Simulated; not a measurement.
Reactions of `C=C[Si](C)(N)O`.

Program: an electronic-structure code. Geometries: PBE0-D4/def2-TZVP. ΔE: electronic, gas phase. CCSD(T)/CBS is the MP2 limit (def2-TZVPP, def2-QZVPP) plus CCSD(T) − MP2 in def2-TZVPP, frozen cores. This one scheme is used for every species. DFT in def2-TZVPP. Elements past krypton have def2 core potentials. For Sn outer-core shells are correlated without core-valence functions, which leaves a few kJ/mol of doubt a bond. Each species was taken in one conformer, which may not be the lowest.

| reaction | MP2/CBS(def2) (eV) | CCSD/CBS(def2) (eV) | r2SCAN-D4 (eV) | PBE0-D4 (eV) |
| --- | --- | --- | --- | --- |
| `C=C[Si](C)(N)O` + `CCB(F)F` → `C[Si](C)(N)O` + `C=CCB(F)F` | -0.15 | -0.14 | -0.17 | -0.16 |
| `C=C[Si](C)(N)O` + `CC(F)S` → `C=CCC(F)S` + `C[SiH](N)O` | 0.41 | 0.42 | 0.45 | 0.42 |
| `C=C[Si](C)(N)O` + `C[CH2][Al]([NH2])[F]` → `C=C[Si](C)(O)F` + `C[CH2][Al]([NH2])[NH2]` | 0.10 | 0.07 | 0.06 | 0.08 |
| `C=C[Si](C)(N)O` + `C=C(N)[SiH3]` → `C[Si](N)(O)[SiH3]` + `C=CC(=C)N` | 0.16 | 0.14 | 0.02 | -0.02 |
| `C=C[Si](C)(N)O` + HCl → `C=CCl` + `C[SiH](N)O` | 0.64 | 0.65 | 0.58 | 0.59 |
| `C=C[Si](C)(N)O` + CH₄ → `C[Si](C)(N)O` + `C=C` | 0.08 | 0.05 | 0.08 | 0.07 |
| `C=C[Si](C)(N)O` + `N=C(N)[SiH3]` → `C=C[SiH](C)O` + `N=C(N)[SiH2]N` | 0.07 | 0.09 | 0.07 | 0.07 |
| `C=C[Si](C)(N)O` + `[NH2][AlH][OH]` → `C=C[Si](N)(N)O` + `[CH3][AlH][OH]` | 0.25 | 0.24 | 0.23 | 0.21 |
| `C=C[Si](C)(N)O` + `[Cl][SnH2][Cl]` → `C[Si](N)(O)Cl` + `C=[CH][SnH2][Cl]` | -0.18 | -0.13 | -0.11 | -0.12 |
| `C=C[Si](C)(N)O` + `OB(F)[SiH3]` → `C=C[Si](N)(O)O` + `CB(F)[SiH3]` | 0.27 | 0.24 | 0.28 | 0.29 |

Question: Give the CCSD(T)/CBS values in the same order. (Best estimate.)

Answer: Computed: -0.14, 0.42, 0.08, 0.12, 0.65, 0.06, 0.09, 0.24, -0.14, 0.26 eV.

Largest T1 diagnostic: 0.014, for `N=C(N)[SiH3]`.

Wall-clock times of runs on species here (2 to 15 atoms): PBE0-D4/def2-TZVPP single point (29 runs), 0.2 to 16 s each on 2 to 4 threads, plus one NVIDIA H100 GPU for 7 of the runs; PBE0-D4/def2-TZVP vibrational analysis (21 runs), 1.5 s to 5.1 min each on 2 to 4 threads. They ran on various AMD EPYC, Arm Neoverse and Intel Xeon processors (where recorded). Some hosts and some GPUs were shared, so the times are rough. The program was a development build.
